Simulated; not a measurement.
A set of 12 reactions (ligand exchange), with CCSD(T)/CBS values in kJ/mol:

```tsv
reaction	ΔE
`N[Si](F)(F)F` + HCl → `N[Si](F)(F)Cl` + H–F	54.1
`O=C[SiH2][SiH3]` + `[NH2][AlH][OH]` → `[NH2][AlH][O][SiH2][SiH3]` + `C=O`	-122.9
`[SiH3][GeH2][GeH2][SiH2][GeH3]` + `NBS` → `[SiH3]NBS` + `[GeH3][SiH2][GeH2][GeH3]`	-17.0
`N[SiH2][S][GeH2][NH2]` + H–F → `[NH2][GeH2][F]` + `N[SiH2]S`	-4.8
`C[O][Al]([OH])[O][SiH3]` + `OCS` → `OCS[SiH3]` + `C[O][Al]([OH])[OH]`	46.5
`C/C=C\BN` + `OC[SiH2]F` → `NBOC[SiH2]F` + `C=CC`	-103.7
`BN(C)[SiH3]` + `CNCF` → `BN(C)CF` + `CN[SiH3]`	4.1
`C=N[SiH2]NC` + H–F → `CN[SiH2]F` + `C=N`	-107.5
`[SiH3]CS` + `OC1=CS1` → `[SiH3]OC1=CS1` + CH₃SH	-97.5
`CCBS[SiH3]` + `C=C[Si](N)(O)F` → `C=C[Si](N)(F)O[SiH3]` + `CCBS`	-52.5
`[NH2][W](=[O])(=[O])[OH]` + HCl → `[NH2][W](=[O])(=[O])[Cl]` + H₂O	-36.8
`C=[CH][InH2]` + HCl → `[Cl][InH2]` + `C=C`	-146.6
```

Computed with an electronic-structure code on PBE0-D4/def2-TZVP structures; ΔE is electronic, products minus reactants. CCSD(T)/CBS adds triple-zeta CCSD(T) − MP2 to the extrapolated MP2 energy (def2 sets, frozen cores). Small cases extrapolate CCSD(T) itself. Functionals use def2-TZVPP. B3LYP here is the variant with VWN-RPA as its local correlation; programs differ in this. def2 core potentials past Kr. For Ge, In, W outer-core shells are correlated without core-valence functions, which leaves a few kJ/mol of doubt a bond. Scalar relativity is left out up to krypton. Each species was taken in one conformer, which may not be the lowest.

Problem. Give the mean, mean absolute and largest difference (level minus CCSD(T)/CBS, kJ/mol) for: PBE-D4, r2SCAN-D4, B3LYP-D4, ωB97X-V, ωB97M-V, PBE, r2SCAN, B3LYP, HF/def2-TZVPP, MP2/def2-TZVPP, SCS-MP2/def2-TZVPP, CCSD/def2-TZVPP, SCS-MP2/def2-QZVPP, MP2/CBS(def2). (Estimate.)

Solution. The program gave:
```json
{"level": "PBE-D4", "mean": "5.0", "mean absolute": "9.8", "largest": "19.5"}
{"level": "r2SCAN-D4", "mean": "0.3", "mean absolute": "4.1", "largest": "-6.9"}
{"level": "B3LYP-D4", "mean": "-0.9", "mean absolute": "3.0", "largest": "-6.9"}
{"level": "ωB97X-V", "mean": "-0.6", "mean absolute": "3.2", "largest": "-12.9"}
{"level": "ωB97M-V", "mean": "-0.2", "mean absolute": "2.5", "largest": "8.4"}
{"level": "PBE", "mean": "3.9", "mean absolute": "9.6", "largest": "23.3"}
{"level": "r2SCAN", "mean": "-0.1", "mean absolute": "4.8", "largest": "-10.1"}
{"level": "B3LYP", "mean": "-2.7", "mean absolute": "7.3", "largest": "-26.9"}
{"level": "HF/def2-TZVPP", "mean": "-9.6", "mean absolute": "19.5", "largest": "-36.1"}
{"level": "MP2/def2-TZVPP", "mean": "-0.5", "mean absolute": "3.4", "largest": "-10.6"}
{"level": "SCS-MP2/def2-TZVPP", "mean": "-2.4", "mean absolute": "5.2", "largest": "-9.2"}
{"level": "CCSD/def2-TZVPP", "mean": "-0.5", "mean absolute": "5.1", "largest": "8.9"}
{"level": "SCS-MP2/def2-QZVPP", "mean": "-3.1", "mean absolute": "4.7", "largest": "-9.3"}
{"level": "MP2/CBS(def2)", "mean": "-1.2", "mean absolute": "3.9", "largest": "-14.6"}
```

The largest T1 diagnostic in the set is 0.022, for `[NH2][W](=[O])(=[O])[OH]` (customary mark 0.02).

CCSD(T)/CBS is a level of theory with its own doubt, and the functionals carry their triple-zeta basis error, so these figures describe this set and don't rank the functionals.

Wall-clock times of runs on species here (2 to 17 atoms): PBE-D4/def2-TZVPP single point (44 runs), 0.2 to 4.6 s each on 2 to 4 threads, plus one NVIDIA H100 GPU for 6 of the runs; B3LYP-D4/def2-TZVPP single point (44 runs), 0.25 to 8.5 s each on 2 to 4 threads, plus one NVIDIA H100 GPU for 6 of the runs; B97M-V/def2-TZVPP single point (37 runs), 0.45 to 18 s each on 2 to 4 threads, plus one NVIDIA H100 GPU for 3 of the runs; wB97M-V/def2-TZVPP single point (44 runs), 0.55 to 74 s each on 2 to 4 threads, plus one NVIDIA H100 GPU for 6 of the runs; PBE0-D4/def2-TZVP relaxation (44 runs), 0.65 s to 2.5 min each on 2 to 4 threads, plus one NVIDIA H100 GPU for 6 of the runs; PBE0-D4/def2-TZVP vibrational analysis (35 runs), 0.8 s to 5.2 min each on 2 to 4 threads, plus one NVIDIA H100 GPU for 2 of the runs. They ran on various AMD EPYC, Arm Neoverse and Intel Xeon processors (where recorded). Some hosts and some GPUs were shared with other jobs. The program was a development build.
